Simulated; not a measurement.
The gradient vanishes at this geometry of GaFCl2 (point group C2v).

```xyz
4

Ga     0.0625     0.0000     0.0062
F      1.8089     0.0000     0.1868
Cl    -0.9357     1.8705    -0.0966
Cl    -0.9357    -1.8705    -0.0966
```
Charge 0, spin multiplicity 1.

Q: Minimum or saddle, according to PBE/def2-TZVP, restricted as run?

A: Minimum. Harmonic wavenumbers (cm⁻¹): 116, 152, 161, 387, 460, 673.
